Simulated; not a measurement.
Ti(1,3-C5H3Me2)Cl3 (C7H9Cl3Ti), relaxed as a singlet with RKS r2SCAN-D4/def2-SVP, starting from the GFN2-xTB geometry. Force threshold 0.03 eV/Å.

Start:

| atom | x (Å) | y (Å) | z (Å) |
| --- | --- | --- | --- |
| Ti1 | 0.477 | -0.153 | 1.371 |
| C2 | -0.013 | 2.660 | -0.374 |
| C3 | 0.122 | 1.170 | -0.449 |
| C4 | -0.938 | 0.229 | -0.371 |
| C5 | -0.398 | -1.075 | -0.524 |
| C6 | -1.173 | -2.357 | -0.547 |
| C7 | 1.000 | -0.936 | -0.719 |
| C8 | 1.319 | 0.444 | -0.674 |
| H9 | 0.897 | 3.105 | 0.030 |
| H10 | -0.184 | 3.074 | -1.370 |
| H11 | -0.854 | 2.936 | 0.262 |
| H12 | -1.993 | 0.471 | -0.303 |
| H13 | -1.360 | -2.666 | -1.578 |
| H14 | -0.613 | -3.150 | -0.050 |
| H15 | -2.131 | -2.233 | -0.045 |
| H16 | 1.684 | -1.739 | -0.963 |
| H17 | 2.291 | 0.879 | -0.877 |
| Cl18 | 1.907 | 1.155 | 2.302 |
| Cl19 | 1.152 | -2.019 | 2.202 |
| Cl20 | -1.191 | 0.203 | 2.677 |

| step | energy (eV) | largest force component (eV/Å) | SCF passes |
| --- | --- | --- | --- |
| 1 | -68068.8376 | 1.377 | 32 |
| 2 | -68069.2377 | 0.517 | 27 |
| 3 | -68069.2520 | 0.180 | 22 |
| 4 | -68069.2540 | 0.046 | 23 |
| 5 | -68069.2545 | 0.097 | 22 |
| 6 | -68069.2559 | 0.065 | 23 |
| 7 | -68069.2566 | 0.032 | 23 |
| 8 | -68069.2568 | 0.042 | 22 |
| 9 | -68069.2569 | 0.019 | 16 |

Force components are those of the run's own axes.

End:

Cartesian coordinates in Å:
```
Ti 0.473 -0.153 1.396
C -0.005 2.662 -0.366
C 0.123 1.180 -0.509
C -0.936 0.230 -0.446
C -0.400 -1.082 -0.582
C -1.166 -2.363 -0.532
C 1.010 -0.937 -0.750
C 1.329 0.443 -0.706
H 0.926 3.103 0.015
H -0.231 3.124 -1.342
H -0.820 2.924 0.325
H -1.983 0.466 -0.260
H -1.540 -2.627 -1.537
H -0.533 -3.188 -0.175
H -2.036 -2.279 0.138
H 1.723 -1.758 -0.829
H 2.330 0.872 -0.745
Cl 1.961 1.280 2.220
Cl 1.148 -2.147 2.115
Cl -1.373 0.250 2.569
```

By distances, no bond broke or formed. The bond that changes most is Ti1–Cl20, from 2.15 to 2.22 Å (atoms count from 1).

No frequencies were taken in this run, so the end may be a saddle point.

It took 25 s on 6 threads of Intel Xeon 6975P-C on a shared host.
